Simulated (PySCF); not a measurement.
# A series of derivatives of C#CCC(C)N[SiH3]

Parent skeleton `[CH:1]#[C:2][CH2:3][CH:4]([CH3:5])[NH:6][SiH3:7]`; one hydrogen on atom 5 is replaced by X. Hydrogens on one atom are averaged.

[PySCF 2.14.0 with density-fitted response routines: shieldings: GIAO PBE0/pcSseg-1; coordinates at the GFN2-xTB level; no solvent model; relativity neglected; rapidly exchanging positions averaged; one conformer]

Chemical shifts δ = σref − σ; TMS for ¹³C (σ = 186.93 ppm) and ²⁹Si (σ = 349.16 ppm) and ¹H (σ = 31.72 ppm); ¹⁵N (σ = 267.73 ppm) against NH3, all at this level.

**Question.** Give δ (ppm) for X = ethynyl, C(S)CH3, NHCH3, N=CH2, CH3, NHSiH3, NH2, CH=NMe, CH2CN.

**Answer.** 
| X | SMILES | C1 | C2 | C3 | C4 | C5 | N6 | Si7 | H(C1) | H(C3) |
| --- | --- | --- | --- | --- | --- | --- | --- | --- | --- | --- |
| ethynyl | C#CCC(CC#C)N[SiH3] | 77.4 | 86.6 | 27.2 | 57.1 | 27.2 | 35.3 | -59.2 | 1.43 | 2.78 |
| C(S)CH3 | C#CC[C@H](CC(C)=S)N[SiH3] | 79.7 | 86.5 | 27.6 | 64.1 | 61.0 | 38.6 | -59.4 | 1.58 | 2.49 |
| NHCH3 | C#CC[C@H](CNC)N[SiH3] | 76.5 | 86.6 | 29.0 | 59.1 | 64.0 | 36.0 | -58.2 | 1.47 | 2.33 |
| N=CH2 | C#CC[C@@H](CN=C)N[SiH3] | 78.0 | 86.8 | 25.1 | 61.8 | 72.1 | 29.4 | -68.9 | 1.54 | 2.63 |
| CH3 | C#CC[C@H](CC)N[SiH3] | 76.3 | 87.6 | 31.7 | 61.0 | 35.0 | 37.6 | -58.5 | 1.44 | 2.32 |
| NHSiH3 | C#CC[C@@H](CN[SiH3])N[SiH3] | 78.7 | 86.2 | 27.3 | 58.2 | 53.8 | 26.0 | -57.5 | 1.46 | 2.55 |
| NH2 | C#CC[C@H](CN)N[SiH3] | 77.4 | 87.4 | 24.9 | 59.8 | 51.2 | 27.1 | -70.0 | 1.49 | 2.48 |
| CH=NMe | C#CC[C@@H](C/C=N\C)N[SiH3] | 77.2 | 86.8 | 31.9 | 57.3 | 38.1 | 36.2 | -58.7 | 1.51 | 2.37 |
| CH2CN | C#CC[C@H](CCC#N)N[SiH3] | 78.1 | 85.8 | 31.0 | 56.7 | 38.3 | 36.2 | -56.2 | 1.57 | 2.40 |

**Question.** Which position responds most, and to which substituents?

**Answer.** C5: from 27.2 ppm with ethynyl to 72.1 ppm with N=CH2.

Experimental scales use liquid or dissolved standards, which lie at an offset from isolated NH3 (liquid NH3: subtract about 20 ppm).

Timing: 9 timed runs behind this (PBE0/pcSseg-1 NMR shielding; inputs of 20 to 24 atoms) needed 73 s to 3 min of wall time each (median 1.8 min), on one thread of Arm Neoverse N1. The hosts were shared, so the times are rough.
